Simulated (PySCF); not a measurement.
## 1-bromo-1-cyclohexene, C₆H₉Br

Molfile (atoms numbered from 1):
```
C6H9Br
     RDKit          3D

 16 16  0  0  0  0  0  0  0  0999 V2000
    3.0897    1.2817   -0.5156 Br  0  0  0  0  0  0  0  0  0  0  0  0
    1.3048    0.6301   -0.2351 C   0  0  0  0  0  0  0  0  0  0  0  0
    0.2931    1.4792   -0.1873 C   0  0  0  0  0  0  0  0  0  0  0  0
   -1.1172    1.0303    0.0445 C   0  0  0  0  0  0  0  0  0  0  0  0
   -1.1735   -0.3972    0.5830 C   0  0  0  0  0  0  0  0  0  0  0  0
   -0.2531   -1.2973   -0.2345 C   0  0  0  0  0  0  0  0  0  0  0  0
    1.1981   -0.8497   -0.0670 C   0  0  0  0  0  0  0  0  0  0  0  0
    0.4485    2.5388   -0.3295 H   0  0  0  0  0  0  0  0  0  0  0  0
   -1.6036    1.7193    0.7393 H   0  0  0  0  0  0  0  0  0  0  0  0
   -1.6607    1.0943   -0.9045 H   0  0  0  0  0  0  0  0  0  0  0  0
   -0.8517   -0.4063    1.6267 H   0  0  0  0  0  0  0  0  0  0  0  0
   -2.1995   -0.7670    0.5437 H   0  0  0  0  0  0  0  0  0  0  0  0
   -0.3541   -2.3369    0.0811 H   0  0  0  0  0  0  0  0  0  0  0  0
   -0.5328   -1.2347   -1.2883 H   0  0  0  0  0  0  0  0  0  0  0  0
    1.8377   -1.3534   -0.7959 H   0  0  0  0  0  0  0  0  0  0  0  0
    1.5667   -1.1223    0.9280 H   0  0  0  0  0  0  0  0  0  0  0  0
  1  2  1  0
  2  3  2  0
  3  4  1  0
  4  5  1  0
  5  6  1  0
  6  7  1  0
  7  2  1  0
  3  8  1  0
  4  9  1  0
  4 10  1  0
  5 11  1  0
  5 12  1  0
  6 13  1  0
  6 14  1  0
  7 15  1  0
  7 16  1  0
M  END
```

Computed, not measured: PySCF 2.14.0, GIAO HF/pcSseg-1 magnetisability, rotational g tensor and spin-rotation constants, non-relativistic, gas phase. Geometry: GFN2-xTB.

The calculation is non-relativistic, which matters for the atoms heavier than Zn.

**Question.** Give the nuclear spin-rotation constants along the inertial axes (H = +C I·J) beside the isotropic shieldings.

**Answer.** Rotational constants 4.6291, 0.9165, 0.7902 GHz. A star marks the isotopologue with that one atom substituted, in its own axes.
```csv
atom,isotope,Caa (kHz),Cbb (kHz),Ccc (kHz),mean (kHz),σ (ppm)
Br1,79Br,0.840,1.700,1.649,1.396,2223.4
H8,1H,-0.241,0.041,-0.088,-0.096,25.9
H9,1H,-0.429,-0.028,-0.054,-0.170,30.1
H10,1H,-0.451,-0.093,0.007,-0.179,30.1
H11,1H,-0.498,-0.105,0.017,-0.196,30.8
H12,1H,0.120,-0.102,-0.086,-0.023,30.5
H13,1H,-0.366,-0.009,-0.084,-0.153,30.4
H14,1H,-0.528,-0.098,0.018,-0.203,30.7
H15,1H,-0.393,-0.032,-0.054,-0.160,30.0
H16,1H,-0.504,-0.085,0.013,-0.192,29.8
C2,13C*,2.250,0.266,0.145,0.887,51.3
C3,13C*,2.037,0.332,0.114,0.828,53.8
C4,13C*,0.685,0.139,0.101,0.309,167.0
C5,13C*,0.663,0.134,0.098,0.298,170.4
C6,13C*,0.689,0.129,0.104,0.308,168.5
C7,13C*,0.672,0.150,0.124,0.316,159.0
```
For the geometry as given, no vibrational averaging.

**Question.** How do the rotational constants and the g tensor change when H8, H9, H10, H11, H12, H13, H14, H15, H16 are replaced by deuterium?

**Answer.** Constants 3.5994, 0.8277, 0.7064 GHz; g -0.0113, -0.0055, -0.0030, against -0.0146, -0.0059, -0.0032 before.

The PySCF run behind this (16 atoms in its input) took 27 s of wall time on one thread of Arm Neoverse V1, with a peak memory of 0.86 GiB. The host was shared, so the time is rough.
